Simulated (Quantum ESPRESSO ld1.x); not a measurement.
Results of a calculation; reference values are marked as such.
Species: Pa I. Configuration: [Rn] 5f2.5 6d1 7s1.5 (fractional occupations, a model configuration). Code: ld1.x of Quantum ESPRESSO 7.5. Model: scalar-relativistic Kohn-Sham, LDA (Slater exchange, Perdew-Wang correlation), spin-polarised, spherical densities, point nucleus; open shells are filled with parallel spins first.

Unscreened Slater integrals over Kohn-Sham orbitals (hartree). They are taken over the spin-up orbitals.

integral,value
"F0(5f,5f)",0.54767
"F2(5f,5f)",0.25822
"F4(5f,5f)",0.16430
"F6(5f,5f)",0.11913
"F0(5f,6d)",0.32765
"F2(5f,6d)",0.11092
"F4(5f,6d)",0.061051
"G1(5f,6d)",0.087510
"G3(5f,6d)",0.058126
"G5(5f,6d)",0.041844
"F0(5f,7s)",0.26940
"G3(5f,7s)",0.025739
"F0(5f,6p)",0.50021
"F2(5f,6p)",0.23338
"G2(5f,6p)",0.17859
"G4(5f,6p)",0.12674
"F0(6d,6d)",0.26363
"F2(6d,6d)",0.13305
"F4(6d,6d)",0.086250
"F0(6d,7s)",0.23411
"G2(6d,7s)",0.097353
"F0(6d,6p)",0.32556
"F2(6d,6p)",0.13761
"G1(6d,6p)",0.13882
"G3(6d,6p)",0.086134
"F0(7s,7s)",0.21709
"F0(7s,6p)",0.26769
"G1(7s,6p)",0.025698
"F0(6p,6p)",0.47835
"F2(6p,6p)",0.26034

Derived for the open shells (J is the average intra-shell exchange parameter used in DFT+U). 5f: F4/F2 = 0.636, F6/F2 = 0.461, J = (286 F2 + 195 F4 + 250 F6)/6435 = 0.02108 hartree. 6d: Racah B = F2/49 - 5 F4/441 = 0.001737 hartree, C = 35 F4/441 = 0.006845 hartree, C/B = 3.94, F4/F2 = 0.648, J = (F2 + F4)/14 = 0.01566 hartree.

The run behind this took 1.3 s (wall time) on one thread (processor not recorded).
